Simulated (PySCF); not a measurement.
The aim was a calculation of C₃H₇O, doublet, geometry from GFN2-xTB with LC-WPBE/6-31G, TDA in PySCF.

The PySCF input:
```python
from pyscf import gto, scf, dft, tdscf

mol = gto.M(
    atom='''
C    -1.89175364   -0.25111454    0.13756691
C    -0.54278286    0.34096135    0.24425615
C     0.62959576   -0.25723789   -0.42940621
O     1.86502341    0.25776753    0.01402311
H    -1.83900971   -1.27983539   -0.21291529
H    -2.40551218   -0.22914725    1.10108824
H    -2.52179415    0.31157393   -0.56172271
H    -0.42720184    1.30971653    0.69991950
H     0.60850591   -1.35748450   -0.31611433
H     0.61978448   -0.05607560   -1.51443981
H     1.87468477    0.24345857    0.97749831
''',
    basis='6-31g',
    spin=1,
    verbose=4,
)

mf = dft.UKS(mol)
mf.xc = 'lc_wpbe'
mf.kernel()
td = mf.TDA()
td.nstate = 5
td.kernel()
td.analyze()
```

Output, abridged:

```
PySCF version 2.14.0

[INPUT] verbose = 4
[INPUT] num. atoms = 11
[INPUT] num. electrons = 33
[INPUT] charge = 0
[INPUT] spin (= nelec alpha-beta = 2S) = 1
[INPUT] symmetry False subgroup None
[INPUT] Mole.unit = angstrom
[INPUT] Symbol           X                Y                Z      unit          X                Y                Z       unit  Magmom
[...]
nuclear repulsion = 122.353651916331
number of shells = 34
number of NR pGTOs = 116
number of NR cGTOs = 50
basis = 6-31g
ecp = {}

******** <class 'pyscf.dft.uks.UKS'> ********
method = UKS
initial guess = minao
damping factor = 0
level_shift factor = 0
DIIS = <class 'pyscf.scf.diis.CDIIS'>
diis_start_cycle = 1
diis_space = 8
diis_damp = 0
SCF conv_tol = 1e-09
SCF conv_tol_grad = None
SCF max_cycles = 50
direct_scf = True
direct_scf_tol = 1e-13
number electrons alpha = 17  beta = 16
XC library pyscf.dft.libxc version 7.1.2
    S. Lehtola, C. Steigemann, M. J. T. Oliveira, and M. A. L. Marques,  SoftwareX 7, 1–5 (2018)
XC functionals = lc_wpbe
    O. A. Vydrov and G. E. Scuseria,  J. Chem. Phys. 125, 234109 (2006)
radial grids:
    Treutler-Ahlrichs [JCP 102, 346 (1995); DOI:10.1063/1.469408] (M4) radial grids

becke partition: Becke, JCP 88, 2547 (1988); DOI:10.1063/1.454033
pruning grids: <function nwchem_prune>
grids dens level: 3
symmetrized grids: False
atomic radii adjust function: <function treutler_atomic_radii_adjust>
small_rho_cutoff = 0
Set gradient conv threshold to 3.16228e-05
tot grids = 125096
init E= -193.942345777258

cycle= 1 E= -193.428103024755  delta_E= 0.514  |g|= 0.413  |ddm|= 2.01
cycle= 2 E= -193.446577782645  delta_E= -0.0185  |g|= 0.407  |ddm|= 0.657
cycle= 3 E= -193.505913722926  delta_E= -0.0593  |g|= 0.026  |ddm|= 0.313
cycle= 4 E= -193.506736103952  delta_E= -0.000822  |g|= 0.0111  |ddm|= 0.0604
cycle= 5 E= -193.506862351201  delta_E= -0.000126  |g|= 0.00427  |ddm|= 0.0182
cycle= 6 E= -193.506895044906  delta_E= -3.27e-05  |g|= 0.000991  |ddm|= 0.0141
cycle= 7 E= -193.506896815555  delta_E= -1.77e-06  |g|= 0.000395  |ddm|= 0.00339
cycle= 8 E= -193.506896939991  delta_E= -1.24e-07  |g|= 0.000121  |ddm|= 0.000806
cycle= 9 E= -193.506896961833  delta_E= -2.18e-08  |g|= 2.92e-05  |ddm|= 0.000441
cycle= 10 E= -193.506896963617  delta_E= -1.78e-09  |g|= 1.01e-05  |ddm|= 0.000117
cycle= 11 E= -193.506896963728  delta_E= -1.11e-10  |g|= 4.41e-06  |ddm|= 2.24e-05
Extra cycle  E= -193.506896963748  delta_E= -1.99e-11  |g|= 2.86e-06  |ddm|= 9.25e-06
converged SCF energy = -193.506896963748  <S^2> = 0.75482392  2S+1 = 2.0048181
<class 'pyscf.tdscf.uks.TDA'> does not have attributes  nstate

******** <class 'pyscf.tdscf.uks.TDA'> for <class 'pyscf.dft.uks.UKS'> ********
nstates = 3
deg_eia_thresh = 1.000e-03
wfnsym = None
conv_tol = 1e-05
eigh lindep = 1e-12
eigh level_shift = 0
eigh max_cycle = 100

Excitation energies (eV)
[5.89966374 7.12188402 7.25646272]

** Excitation energies and oscillator strengths **
Excited State   1:      5.89966 eV    210.15 nm  f=0.0054
      10b ->   17b     -0.10476
      11b ->   17b     -0.11516
      14b ->   17b      0.14125
      15b ->   17b     -0.23472
      16b ->   17b      0.92473
      16b ->   18b      0.12079
Excited State   2:      7.12188 eV    174.09 nm  f=0.0059
      11b ->   17b     -0.18286
      12b ->   17b      0.19414
      15b ->   17b     -0.89310
      16b ->   17b     -0.24007
      16b ->   18b     -0.16169
Excited State   3:      7.25646 eV    170.86 nm  f=0.0003
      16a ->   18a      0.10526
      17a ->   18a     -0.18471
      17a ->   20a      0.22583
       9b ->   17b     -0.12311
      12b ->   17b     -0.21197
      14b ->   17b      0.87355
      16b ->   18b     -0.13892

** Transition electric dipole moments (AU) **
state          X           Y           Z        Dip. S.      Osc.
  1        -0.1409      0.1137      0.0652      0.0370      0.0054
  2         0.1005     -0.1261     -0.0894      0.0340      0.0059
  3         0.0280     -0.0292      0.0075      0.0017      0.0003

** Transition velocity dipole moments (imaginary part, AU) **
state          X           Y           Z        Dip. S.      Osc.
  1        -0.0093      0.0143      0.0026      0.0003      0.0009
  2         0.0160     -0.0224      0.0052      0.0008      0.0020
  3         0.0091     -0.0184      0.0138      0.0006      0.0015

** Transition magnetic dipole moments (imaginary part, AU) **
state          X           Y           Z
  1        -0.2171     -0.2907     -0.1855
  2        -0.0781     -0.2170     -0.1607
  3        -0.7056      0.1510      0.2412
```

Task: What went wrong, and how is it mended?

Result: td.nstate is no attribute, so the default of three states ran. The run ends without an error and gives excitation energies of 5.90, 7.12, 7.26 eV, where the correct input gives 5.90, 7.12, 7.26, 7.64, 7.93 eV. Mend: td.nstates.
```diff
 td = mf.TDA()
-td.nstate = 5
+td.nstates = 5
 td.kernel()
```
